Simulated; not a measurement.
# dilithium silole Li2[C4H4Si] (charge 0, multiplicity 1)

Method: the program with PBE0-D3(BJ)/def2-SVPD // PBE-D3(BJ)/def2-SVP.

```
Quantity                             Value
-------------  ---------------------------
HOMO                              -5.33 eV
dipole moment                       4.61 D
LUMO                              -0.67 eV
HOMO–LUMO gap                      4.66 eV
total energy                  -12486.46 eV
cost           very roughly 6 core-seconds
```

```xyz
11

C      0.7218    -0.7665    -0.0028
C     -0.7211    -0.7672     0.0011
C      1.2764     0.5623    -0.0028
C     -1.2769     0.5611     0.0041
Si    -0.0009     1.9921     0.0022
H      1.3089    -1.7019    -0.0055
H     -1.3073    -1.7031     0.0017
H      2.3739     0.6821    -0.0057
H     -2.3745     0.6799     0.0073
Li     0.0045     0.2286     1.6998
Li    -0.0047     0.2324    -1.6993
```
